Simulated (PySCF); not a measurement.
C2H6Sn (SMILES [CH3][Sn][CH3]), singlet, at a GFN2-xTB geometry (such geometries of metal compounds can be far from the true shape) (all electrons, no relativity), with bond 4-2 at 1.8 times its length.

The PySCF input:
```python
from pyscf import gto, scf, mcscf, mp
import numpy

mol = gto.Mole()
mol.atom = '''
    Sn    0.032411   -0.019362    0.433905
    C     0.596662    1.549372   -1.094295
    H    -0.301907    1.985456   -1.531592
    H     1.625914    0.765441   -2.567796
    H     1.184974    2.368656   -0.681289
    C    -0.762555   -1.450267   -1.126622
    H     0.058340   -1.839948   -1.729204
    H    -1.446522   -0.947744   -1.809574
    H    -1.288536   -2.306787   -0.705164
'''
mol.basis = 'sto-3g'
mol.charge = 0
mol.spin = 0
mol.verbose = 4
mol.build()

mf = scf.RHF(mol)
mf.kernel()
mc = mcscf.CASSCF(mf, 6, 4)
mc.fix_spin_(ss=0.0)
noons, natorbs = mcscf.addons.make_natural_orbitals(mp.MP2(mf).run())
mc.kernel(natorbs)
occ = numpy.linalg.eigvalsh(mc.fcisolver.make_rdm1(mc.ci, mc.ncas, mc.nelecas))[::-1]
ss = mc.fcisolver.spin_square(mc.ci, mc.ncas, mc.nelecas)[0]
print('natural occupations', occ.round(4), ' <S^2>', round(ss, 4))
```

Question: What natural occupations of the active orbitals does CASSCF(4,6)/STO-3G run with PySCF give?

Answer: 1.96, 1.73, 0.27, 0.04, 0.00, 0.00

Question: Predict the SCF-reference Mulliken (on the basis functions themselves) charges in atom order from CASSCF(4,6)/STO-3G.

Answer: Sn1 0.60, C2 -0.27, H3 0.03, H4 -0.11, H5 0.03, C6 -0.37, H7 0.03, H8 0.03, H9 0.03

Question: What total energy does CASSCF(4,6)/STO-3G give?

Answer: -6041.458499 Ha

Question: Give the SCF-reference dipole moment at the level CASSCF(4,6)/STO-3G.

Answer: 1.43 D

Question: Give the SCF-reference HOMO energy at the level CASSCF(4,6)/STO-3G.

Answer: -5.03 eV
